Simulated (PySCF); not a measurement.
# Es(67+): ionisation energy

Es(67+) [Ar] 3d10 4s2 4p2 (3P) → Es(68+) [Ar] 3d10 4s2 4p1 (2P), as a difference of total energies. All numbers are calculated (PySCF 2.14, scalar relativity by spin-free X2C-1e, in an even-tempered Gaussian basis (17 s from 11 bohr⁻², ratio 2.5; 14 p from 15 bohr⁻², ratio 2.5; 7 d from 26 bohr⁻², ratio 2.5; 4 f from 69 bohr⁻², ratio 2.7; 4 g from 100 bohr⁻², ratio 2.7)). Correlated levels: outer shells: [Ne] frozen; virtual orbitals above 40 to 60 times the deepest correlated orbital energy dropped. The calculations carry no spin-orbit coupling.

| method | ionisation energy (eV) |
| --- | --- |
| UHF | 4929.1 |
| LDA | 4931.5 |
| PBE | 4930.9 |
| PBE0 | 4930.8 |
| r2SCAN | 4931.2 |
| BLYP | 4931.7 |
| TPSS | 4930.7 |
| MP2 (outer shells) | 4930.3 |
| SCS-MP2 (outer shells) | 4930.0 |

Spin-orbit coupling is strong in these open shells (close to jj coupling). The scalar numbers leave it out and a first-order estimate fails, so it can dominate the gap to the real levels.

Breit and QED terms and the two-electron picture change are absent.

For comparison: 5260 ± 40 eV (theoretical estimate listed by NIST; NIST Atomic Spectra Database, ionization energies).
